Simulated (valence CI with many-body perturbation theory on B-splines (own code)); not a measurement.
# Forbidden lines of Mc⁶⁵⁺

Level of theory: relativistic CI+MBPT: four valence electrons over a frozen Dirac-Fock core [Kr] 4d10, radial functions for each j: 8 s, 8 p, 9 d, 9 f, 6 g, 3 h, 2 i, with the one-electron correlation potential Σ1 (screened to all orders), the two-electron term Σ2, the three-electron term Σ3, Breit, model QED; selected single and double excitations, second order for the rest, scaled by the run's own slope (own B-spline code, finite nucleus).

No measured spectrum was set against this ion. As an estimate, large intervals hold to a few tenths of a per cent, small ones and those within an open d or f shell to about a per cent. Only levels of the ground parity were solved; by the run's estimate the other parity begins above the list, which can be wrong where configurations are misplaced. The start configuration was taken from a lighter ion of the sequence.

Lines 51 to 100 of 120 in falling wavelength, among levels below 142.93 eV, chosen from the decays that carry over 1 % of a level's rate. Wavelengths and rates use the calculated energies. Electric multipoles are in the length gauge, E1 and E2 with the static RPA response of the core. S is in atomic units (e²a₀⁴ for E2 and M2, e²a₀⁶ for E3), for M1 in squared Bohr magnetons. Weak lines are less certain than strong ones. Lines between different terms over intervals too small for the method are left out, as are lines whose strength nearly cancels.

Levels are named by their leading jj configuration (3d3/2^4 stands for four electrons in 3d with j = 3/2), which in mixed levels can hold well under half, so a name can repeat and another be missing. Letters in brackets count levels of one name in rising energy.

| λ vac (Å) | Upper | Lower | Type | A (s⁻¹) | S (a.u.) |
| --- | --- | --- | --- | --- | --- |
| 265.8 | (4f5/2^2 4f7/2^2) J=7 [a] | (4f5/2^3 4f7/2) J=6 [a] | M1 | 9.00e+05 | 9.40e+00 |
| 265.2 | (4f5/2^2 4f7/2^2) J=4 [b] | (4f5/2^3 4f7/2) J=5 [b] | M1 | 8.78e+04 | 5.46e-01 |
| 263.8 | (4f5/2^2 4f7/2^2) J=8 [a] | (4f5/2^3 4f7/2) J=8 | M1 | 9.37e+05 | 1.08e+01 |
| 263.7 | (4f5/2^3 4f7/2) J=2 [a] | (4f5/2^4) J=2 | M1 | 7.04e+05 | 2.39e+00 |
| 261.2 | (4f5/2^2 4f7/2^2) J=8 [a] | (4f5/2^3 4f7/2) J=7 | M1 | 4.42e+05 | 4.96e+00 |
| 259.9 | (4f5/2^2 4f7/2^2) J=2 [a] | (4f5/2^3 4f7/2) J=3 [b] | M1 | 4.97e+05 | 1.62e+00 |
| 259.8 | (4f5/2^2 4f7/2^2) J=1 [a] | (4f5/2^3 4f7/2) J=2 [b] | M1 | 7.49e+05 | 1.46e+00 |
| 258.1 | (4f5/2^2 4f7/2^2) J=2 [b] | (4f5/2^3 4f7/2) J=2 [b] | M1 | 1.17e+06 | 3.73e+00 |
| 258.0 | (4f5/2^2 4f7/2^2) J=6 [b] | (4f5/2^3 4f7/2) J=5 [b] | M1 | 3.44e+05 | 2.85e+00 |
| 257.7 | (4f5/2^2 4f7/2^2) J=4 [a] | (4f5/2^3 4f7/2) J=3 [a] | M1 | 6.27e+05 | 3.58e+00 |
| 257.5 | (4f5/2^3 4f7/2) J=3 [b] | (4f5/2^4) J=2 | M1 | 1.55e+06 | 6.87e+00 |
| 256.8 | (4f5/2^2 4f7/2^2) J=3 [a] | (4f5/2^3 4f7/2) J=3 [b] | M1 | 9.68e+04 | 4.25e-01 |
| 256.3 | (4f5/2^2 4f7/2^2) J=5 [b] | (4f5/2^3 4f7/2) J=5 [b] | M1 | 5.93e+05 | 4.08e+00 |
| 256.1 | (4f5/2^2 4f7/2^2) J=4 [c] | (4f5/2^3 4f7/2) J=5 [b] | M1 | 5.01e+04 | 2.81e-01 |
| 251.6 | (4f5/2^2 4f7/2^2) J=5 [a] | (4f5/2^3 4f7/2) J=6 [a] | M1 | 7.40e+04 | 4.81e-01 |
| 250.9 | (4f5/2^2 4f7/2^2) J=3 [a] | (4f5/2^3 4f7/2) J=2 [a] | M1 | 1.21e+06 | 4.95e+00 |
| 250.9 | (4f5/2^2 4f7/2^2) J=2 [a] | (4f5/2^3 4f7/2) J=3 [a] | M1 | 4.10e+05 | 1.20e+00 |
| 250.1 | (4f5/2^2 4f7/2^2) J=6 [a] | (4f5/2^3 4f7/2) J=5 [a] | M1 | 2.59e+06 | 1.95e+01 |
| 248.8 | (4f5/2^3 4f7/2) J=4 [a] | (4f5/2^4) J=4 | M1 | 1.22e+06 | 6.27e+00 |
| 247.9 | (4f5/2^2 4f7/2^2) J=3 [a] | (4f5/2^3 4f7/2) J=3 [a] | M1 | 6.08e+05 | 2.40e+00 |
| 247.2 | (4f5/2^2 4f7/2^2) J=2 [b] | (4f5/2^3 4f7/2) J=3 [b] | M1 | 1.72e+05 | 4.82e-01 |
| 246.7 | (4f5/2^3 4f7/2) J=2 [b] | (4f5/2^4) J=2 | M1 | 2.45e+05 | 6.82e-01 |
| 241.8 | (4f5/2^2 4f7/2^2) J=2 [b] | (4f5/2^3 4f7/2) J=2 [a] | M1 | 5.51e+05 | 1.44e+00 |
| 241.7 | (4f5/2^2 4f7/2^2) J=2 [c] | (4f5/2^3 4f7/2) J=2 [b] | M1 | 1.39e+05 | 3.64e-01 |
| 241.1 | (4f5/2^2 4f7/2^2) J=2 [a] | (4f5/2^3 4f7/2) J=1 [a] | M1 | 1.32e+06 | 3.44e+00 |
| 240.1 | (4f5/2^2 4f7/2^2) J=4 [b] | (4f5/2^3 4f7/2) J=3 [b] | M1 | 7.17e+05 | 3.31e+00 |
| 239.9 | (4f5/2^2 4f7/2^2) J=9 | (4f5/2^3 4f7/2) J=8 | M1 | 9.50e+05 | 9.24e+00 |
| 237.1 | (4f5/2^2 4f7/2^2) J=4 [a] | (4f5/2^3 4f7/2) J=4 [a] | M1 | 1.63e+06 | 7.24e+00 |
| 237.1 | (4f5/2^2 4f7/2^2) J=5 [a] | (4f5/2^3 4f7/2) J=4 [a] | M1 | 1.33e+06 | 7.23e+00 |
| 236.5 | (4f5/2^2 4f7/2^2) J=3 [b] | (4f5/2^3 4f7/2) J=2 [b] | M1 | 2.25e+05 | 7.71e-01 |
| 235.5 | (4f5/2^2 4f7/2^2) J=8 [b] | (4f5/2^3 4f7/2) J=8 | M1 | 8.15e+03 | 6.70e-02 |
| 234.6 | (4f5/2^3 4f7/2) J=6 [a] | (4f5/2^4) J=4 | E2 | 1.05e+02 | 8.66e-04 |
| 233.5 | (4f5/2^2 4f7/2^2) J=8 [b] | (4f5/2^3 4f7/2) J=7 | M1 | 4.41e+05 | 3.54e+00 |
| 232.6 | (4f5/2^2 4f7/2^2) J=4 [c] | (4f5/2^3 4f7/2) J=3 [b] | M1 | 1.50e+06 | 6.30e+00 |
| 232.4 | (4f5/2^2 4f7/2^2) J=4 [b] | (4f5/2^3 4f7/2) J=3 [a] | M1 | 2.87e+05 | 1.20e+00 |
| 232.1 | (4f5/2^2 4f7/2^2) J=2 [c] | (4f5/2^3 4f7/2) J=3 [b] | M1 | 3.80e+05 | 8.79e-01 |
| 231.4 | (4f5/2^2 4f7/2^2) J=1 [a] | (4f5/2^3 4f7/2) J=1 [a] | M1 | 7.48e+05 | 1.03e+00 |
| 229.5 | (4f5/2^3 4f7/2) J=3 [a] | (4f5/2^4) J=4 | M1 | 4.64e+05 | 1.46e+00 |
| 228.8 | (4f5/2^2 4f7/2^2) J=3 [a] | (4f5/2^3 4f7/2) J=4 [a] | M1 | 9.04e+04 | 2.81e-01 |
| 227.3 | (4f5/2^2 4f7/2^2) J=3 [b] | (4f5/2^3 4f7/2) J=3 [b] | M1 | 1.77e+05 | 5.40e-01 |
| 227.3 | (4f5/2^2 4f7/2^2) J=2 [c] | (4f5/2^3 4f7/2) J=2 [a] | M1 | 6.00e+05 | 1.31e+00 |
| 225.3 | (4f5/2^2 4f7/2^2) J=4 [c] | (4f5/2^3 4f7/2) J=3 [a] | M1 | 1.79e+05 | 6.83e-01 |
| 224.9 | (4f5/2^2 4f7/2^2) J=6 [b] | (4f5/2^3 4f7/2) J=7 | M1 | 3.48e+04 | 1.91e-01 |
| 224.8 | (4f5/2^2 4f7/2^2) J=2 [c] | (4f5/2^3 4f7/2) J=3 [a] | M1 | 6.26e+05 | 1.32e+00 |
| 222.7 | (4f5/2^2 4f7/2^2) J=3 [b] | (4f5/2^3 4f7/2) J=2 [a] | M1 | 2.13e+05 | 6.12e-01 |
| 222.4 | (4f5/2^3 4f7/2) J=3 [b] | (4f5/2^4) J=4 | M1 | 6.46e+04 | 1.85e-01 |
| 222.1 | (4f5/2^2 4f7/2^2) J=6 [b] | (4f5/2^3 4f7/2) J=6 [a] | M1 | 4.15e+05 | 2.19e+00 |
| 220.9 | (4f5/2^2 4f7/2^2) J=5 [b] | (4f5/2^3 4f7/2) J=6 [a] | M1 | 3.42e+05 | 1.50e+00 |
| 220.4 | (4f5/2^2 4f7/2^2) J=7 [b] | (4f5/2^3 4f7/2) J=8 | M1 | 2.81e+05 | 1.68e+00 |
| 220.4 | (4f5/2^2 4f7/2^2) J=3 [b] | (4f5/2^3 4f7/2) J=3 [a] | M1 | 6.44e+04 | 1.79e-01 |

Time and hardware: the calculation behind this needed 3.5 min (wall time) on one thread of Intel Xeon at 2.3 GHz. The host was shared with other jobs.
